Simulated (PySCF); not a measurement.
C₂H₆O₂, charge +1, doublet, at a GFN2-xTB geometry (a state made from the parent by changing its charge; the spin is typed, not shown lowest), with bond 9-3 at 2.0 times its length; PBE0/STO-3G run with PySCF.

The PySCF input:
```python
from pyscf import gto, scf, dft

mol = gto.M(
    atom='''
O     1.25431515   -0.28807363    0.47898233
C     0.64901850    0.65692133   -0.31971060
C    -0.83732322    0.33299899   -0.41881992
O    -1.23504199   -0.76109848    0.26406074
H     2.20557599   -0.14585560    0.58824908
H     0.79090590    1.68297447    0.07548486
H     1.10066030    0.69215706   -1.33157751
H    -1.46545157    1.19793153   -0.09913407
H    -1.48516336    0.11671025   -2.54318632
H    -0.49480433   -1.19820709    0.73481933
''',
    basis='sto-3g',
    charge=1,
    spin=1,
    verbose=4,
)

mf = dft.UKS(mol)
mf.xc = 'pbe0'
mf.init_guess = 'mod_huckel'
mf.kernel()
mf.analyze()
```

Output, abridged:

```
PySCF version 2.14.0

[INPUT] verbose = 4
[INPUT] num. atoms = 10
[INPUT] num. electrons = 33
[INPUT] charge = 1
[INPUT] spin (= nelec alpha-beta = 2S) = 1
[INPUT] symmetry False subgroup None
[INPUT] Mole.unit = angstrom
[INPUT] Symbol           X                Y                Z      unit          X                Y                Z       unit  Magmom
[INPUT]  1 O      1.254315150000  -0.288073630000   0.478982330000 AA    2.370312107393  -0.544380264409   0.905145422206 Bohr   0.0
[INPUT]  2 C      0.649018500000   0.656921330000  -0.319710600000 AA    1.226467214776   1.241401399085  -0.604165473120 Bohr   0.0
[INPUT]  3 C     -0.837323220000   0.332998990000  -0.418819920000 AA   -1.582311563539   0.629276890857  -0.791454944312 Bohr   0.0
[INPUT]  4 O     -1.235041990000  -0.761098480000   0.264060740000 AA   -2.333891113438  -1.438267681023   0.499002478850 Bohr   0.0
[INPUT]  5 H      2.205575990000  -0.145855600000   0.588249080000 AA    4.167934568016  -0.275627137734   1.111629654227 Bohr   0.0
[INPUT]  6 H      0.790905900000   1.682974470000   0.075484860000 AA    1.494595541303   3.180360822935   0.142645711951 Bohr   0.0
[INPUT]  7 H      1.100660300000   0.692157060000  -1.331577510000 AA    2.079946523182   1.307987278584  -2.516316807530 Bohr   0.0
[INPUT]  8 H     -1.465451570000   1.197931530000  -0.099134070000 AA   -2.769302116114   2.263762507681  -0.187336241913 Bohr   0.0
[INPUT]  9 H     -1.485163360000   0.116710250000  -2.543186320000 AA   -2.806552000639   0.220550408430  -4.805925628540 Bohr   0.0
[INPUT] 10 H     -0.494804330000  -1.198207090000   0.734819330000 AA   -0.935044668949  -2.264283240612   1.388607284736 Bohr   0.0

nuclear repulsion = 132.693398275047
number of shells = 18
number of NR pGTOs = 78
number of NR cGTOs = 26
basis = sto-3g
ecp = {}

******** <class 'pyscf.dft.uks.UKS'> ********
method = UKS
initial guess = mod_huckel
damping factor = 0
level_shift factor = 0
DIIS = <class 'pyscf.scf.diis.CDIIS'>
diis_start_cycle = 1
diis_space = 8
diis_damp = 0
SCF conv_tol = 1e-09
SCF conv_tol_grad = None
SCF max_cycles = 50
direct_scf = True
direct_scf_tol = 1e-13
number electrons alpha = 17  beta = 16
XC library pyscf.dft.libxc version 7.1.2
    S. Lehtola, C. Steigemann, M. J. T. Oliveira, and M. A. L. Marques,  SoftwareX 7, 1–5 (2018)
XC functionals = pbe0
    C. Adamo and V. Barone,  J. Chem. Phys. 110, 6158 (1999)
    M. Ernzerhof and G. E. Scuseria,  J. Chem. Phys. 110, 5029 (1999)
radial grids:
    Treutler-Ahlrichs [JCP 102, 346 (1995); DOI:10.1063/1.469408] (M4) radial grids

becke partition: Becke, JCP 88, 2547 (1988); DOI:10.1063/1.454033
pruning grids: <function nwchem_prune>
grids dens level: 3
symmetrized grids: False
atomic radii adjust function: <function treutler_atomic_radii_adjust>
small_rho_cutoff = 0
Set gradient conv threshold to 3.16228e-05
Initial guess from on-the-fly Huckel, doi:10.1021/acs.jctc.8b01089,
employing the updated GWH rule from doi:10.1021/ja00480a005.
Spherically averaged atomic HF for {'H', 'O', 'C'}

******** <class 'pyscf.scf.atom_hf.AtomSphAverageRHF'> ********
method = AtomSphAverageRHF
initial guess = minao
damping factor = 0
level_shift factor = 0
DIIS = <class 'pyscf.scf.diis.CDIIS'>
diis_start_cycle = 1
diis_space = 8
diis_damp = 0
SCF conv_tol = 1e-09
SCF conv_tol_grad = None
SCF max_cycles = 50
direct_scf = True
direct_scf_tol = 1e-13
atom = O
Set gradient conv threshold to 3.16228e-05
Initial guess from minao.
init E= -73.1764948007123
cycle= 1 E= -73.2331923193787  delta_E= -0.0567  |g|=    0  |ddm|= 0.0752
cycle= 2 E= -73.2331923193787  delta_E=    0  |g|=    0  |ddm|= 9.02e-16
Extra cycle  E= -73.2331923193787  delta_E=    0  |g|=    0  |ddm|=    0
Atomic HF for atom  O  converged. SCF energy = -73.2331923193787

******** <class 'pyscf.scf.atom_hf.AtomSphAverageRHF'> ********
method = AtomSphAverageRHF
initial guess = minao
damping factor = 0
level_shift factor = 0
DIIS = <class 'pyscf.scf.diis.CDIIS'>
diis_start_cycle = 1
diis_space = 8
diis_damp = 0
SCF conv_tol = 1e-09
SCF conv_tol_grad = None
SCF max_cycles = 50
direct_scf = True
direct_scf_tol = 1e-13
atom = C
Set gradient conv threshold to 3.16228e-05
Initial guess from minao.
init E= -36.7517431777338
cycle= 1 E= -36.7619269638614  delta_E= -0.0102  |g|=    0  |ddm|= 0.0245
cycle= 2 E= -36.7619269638615  delta_E= -2.13e-14  |g|=    0  |ddm|= 1.91e-15
Extra cycle  E= -36.7619269638615  delta_E=    0  |g|=    0  |ddm|=    0
Atomic HF for atom  C  converged. SCF energy = -36.7619269638615

******** 1 electron system ********
Atomic HF for atom  H  converged. SCF energy = -0.466581849557275

tot grids = 115248
init E= -217.966786867402
cycle= 1 E= -223.786435595167  delta_E= -5.82  |g|= 1.47  |ddm|= 7.55
cycle= 2 E= -213.041458414397  delta_E= 10.7  |g|= 3.43  |ddm|=  7.6
cycle= 3 E= -226.257915207551  delta_E= -13.2  |g|= 0.548  |ddm|= 6.51
cycle= 4 E= -225.927199605853  delta_E= 0.331  |g|= 0.77  |ddm|= 2.13
cycle= 5 E= -226.522016909322  delta_E= -0.595  |g|= 0.179  |ddm|=  1.8
cycle= 6 E= -226.5463349449  delta_E= -0.0243  |g|= 0.0872  |ddm|= 0.31
cycle= 7 E= -226.550353894151  delta_E= -0.00402  |g|= 0.0545  |ddm|= 0.0993
cycle= 8 E= -226.552955582116  delta_E= -0.0026  |g|= 0.00819  |ddm|= 0.112
cycle= 9 E= -226.553028748891  delta_E= -7.32e-05  |g|= 0.00334  |ddm|= 0.0307
cycle= 10 E= -226.553035407104  delta_E= -6.66e-06  |g|= 0.0022  |ddm|= 0.00548
cycle= 11 E= -226.553039297044  delta_E= -3.89e-06  |g|= 0.00106  |ddm|= 0.00348
cycle= 12 E= -226.553041136883  delta_E= -1.84e-06  |g|= 0.00024  |ddm|= 0.00449
cycle= 13 E= -226.553041507788  delta_E= -3.71e-07  |g|= 7.89e-05  |ddm|= 0.00287
cycle= 14 E= -226.553041561193  delta_E= -5.34e-08  |g|= 3.15e-05  |ddm|= 0.00111
cycle= 15 E= -226.553041568687  delta_E= -7.49e-09  |g|= 1.67e-05  |ddm|= 0.000393
cycle= 16 E= -226.553041570404  delta_E= -1.72e-09  |g|= 6.14e-06  |ddm|= 0.000162
cycle= 17 E= -226.553041570721  delta_E= -3.17e-10  |g|= 3.25e-06  |ddm|= 9.54e-05
Extra cycle  E= -226.553041570721  delta_E= -5.68e-13  |g|= 4.15e-06  |ddm|= 1.14e-05
converged SCF energy = -226.553041570721  <S^2> = 0.79397015  2S+1 = 2.0434971
**** SCF Summaries ****
Total Energy =                        -226.553041570721120
Nuclear Repulsion Energy =             132.693398275046661
One-electron Energy =                 -564.508971689208238
Two-electron Energy =                  205.262531843440428
Two-electron Coulomb Energy =          234.873974868064579
DFT Exchange-Correlation Energy =      -29.611443024624155
**** MO energy ****
                             alpha | beta                alpha | beta
MO #1   energy= -19.3804952939015  | -19.3770931239058  occ= 1 | 1
MO #2   energy= -19.206576833538   | -19.2054886128213  occ= 1 | 1
MO #3   energy= -10.4359453448432  | -10.4389012265306  occ= 1 | 1
MO #4   energy= -10.3712642175278  | -10.371325653289   occ= 1 | 1
MO #5   energy= -1.35973563334436  | -1.34980204030739  occ= 1 | 1
MO #6   energy= -1.24959828423166  | -1.24564563061626  occ= 1 | 1
MO #7   energy= -0.982097834869278 | -0.982695300090163 occ= 1 | 1
MO #8   energy= -0.872009807273918 | -0.871081424738312 occ= 1 | 1
MO #9   energy= -0.748421220040576 | -0.745468663443131 occ= 1 | 1
MO #10  energy= -0.745009106783671 | -0.743051416302223 occ= 1 | 1
MO #11  energy= -0.697318023400078 | -0.695109973525976 occ= 1 | 1
MO #12  energy= -0.650250606013224 | -0.64700016921723  occ= 1 | 1
MO #13  energy= -0.605181383869266 | -0.586711365231977 occ= 1 | 1
MO #14  energy= -0.552033713759503 | -0.542409540274709 occ= 1 | 1
MO #15  energy= -0.498319870931987 | -0.496292814512526 occ= 1 | 1
MO #16  energy= -0.479779756891234 | -0.405359559027747 occ= 1 | 1
MO #17  energy= -0.415948198289791 | -0.311987635252196 occ= 1 | 0
MO #18  energy= -0.278258586488709 | -0.0776758188934807 occ= 0 | 0
MO #19  energy= 0.0174770061704071 | 0.0188125620453403 occ= 0 | 0
MO #20  energy= 0.0953759995070596 | 0.0963781334049295 occ= 0 | 0
MO #21  energy= 0.134168278695861  | 0.134414184106384  occ= 0 | 0
MO #22  energy= 0.163623814774882  | 0.164943327079167  occ= 0 | 0
MO #23  energy= 0.19974455052398   | 0.199256553776224  occ= 0 | 0
MO #24  energy= 0.234783380533649  | 0.236727030625862  occ= 0 | 0
MO #25  energy= 0.250690085833053  | 0.253058184499549  occ= 0 | 0

To work with the spin densities directly, `use mulliken_meta_spin()` only printing them here.

 ** Mulliken spin pop alpha/beta on meta-lowdin orthogonal AOs **
 ** Mulliken Spin Density (per AO)  **
spin_pop of  0 O 1s       -0.00000
spin_pop of  0 O 2s        0.00106
spin_pop of  0 O 2px       0.00160
spin_pop of  0 O 2py       0.01039
spin_pop of  0 O 2pz       0.04888
spin_pop of  1 C 1s       -0.00000
spin_pop of  1 C 2s       -0.00116
spin_pop of  1 C 2px      -0.00023
spin_pop of  1 C 2py      -0.00066
spin_pop of  1 C 2pz       0.00382
spin_pop of  2 C 1s        0.00000
spin_pop of  2 C 2s       -0.02478
spin_pop of  2 C 2px      -0.01546
spin_pop of  2 C 2py      -0.00719
spin_pop of  2 C 2pz      -0.09089
spin_pop of  3 O 1s       -0.00000
spin_pop of  3 O 2s        0.00269
spin_pop of  3 O 2px       0.00505
spin_pop of  3 O 2py       0.05677
spin_pop of  3 O 2pz       0.11985
spin_pop of  4 H 1s       -0.00206
spin_pop of  5 H 1s        0.01667
spin_pop of  6 H 1s        0.01657
spin_pop of  7 H 1s        0.02570
spin_pop of  8 H 1s        0.84057
spin_pop of  9 H 1s       -0.00719
 ** Mulliken Spin Density (per atom)  **
spin density of  0 O =      0.06194
spin density of  1 C =      0.00178
spin density of  2 C =     -0.13832
spin density of  3 O =      0.18435
spin density of  4 H =     -0.00206
spin density of  5 H =      0.01667
spin density of  6 H =      0.01657
spin density of  7 H =      0.02570
spin density of  8 H =      0.84057
spin density of  9 H =     -0.00719
 ** Mulliken pop alpha/beta on meta-lowdin orthogonal AOs **
 ** Mulliken pop       alpha | beta **
pop of  0 O 1s        0.99993 | 0.99993
pop of  0 O 2s        0.82951 | 0.82845
pop of  0 O 2px       0.63515 | 0.63355
pop of  0 O 2py       0.79804 | 0.78765
pop of  0 O 2pz       0.84973 | 0.80085
pop of  1 C 1s        0.99982 | 0.99982
pop of  1 C 2s        0.52321 | 0.52437
pop of  1 C 2px       0.47832 | 0.47855
pop of  1 C 2py       0.49287 | 0.49352
pop of  1 C 2pz       0.51260 | 0.50879
pop of  2 C 1s        0.99987 | 0.99987
pop of  2 C 2s        0.56588 | 0.59066
pop of  2 C 2px       0.50810 | 0.52356
pop of  2 C 2py       0.43716 | 0.44436
pop of  2 C 2pz       0.33775 | 0.42864
pop of  3 O 1s        0.99993 | 0.99993
pop of  3 O 2s        0.84175 | 0.83906
pop of  3 O 2px       0.79606 | 0.79101
pop of  3 O 2py       0.70077 | 0.64400
pop of  3 O 2pz       0.73460 | 0.61475
pop of  4 H 1s        0.38903 | 0.39109
pop of  5 H 1s        0.45416 | 0.43749
pop of  6 H 1s        0.45324 | 0.43667
pop of  7 H 1s        0.44315 | 0.41745
pop of  8 H 1s        0.85610 | 0.01552
pop of  9 H 1s        0.36330 | 0.37049
In total            17.00000 | 16.00000
 ** Mulliken atomic charges   ( Nelec_alpha | Nelec_beta ) **
charge of  0O =     -0.16277  (     4.11236      4.05042 )
charge of  1C =     -0.01187  (     3.00682      3.00504 )
charge of  2C =      0.16416  (     2.84876      2.98708 )
charge of  3O =      0.03815  (     4.07310      3.88875 )
charge of  4H =      0.21989  (     0.38903      0.39109 )
charge of  5H =      0.10835  (     0.45416      0.43749 )
charge of  6H =      0.11009  (     0.45324      0.43667 )
charge of  7H =      0.13940  (     0.44315      0.41745 )
charge of  8H =      0.12838  (     0.85610      0.01552 )
charge of  9H =      0.26621  (     0.36330      0.37049 )

WARN: System has nonzero charge 1; the dipole moment is origin-dependent.
Location of origin: [0. 0. 0.]

Dipole moment(X, Y, Z, Debye):  0.23993,  1.17134, -1.52151
```
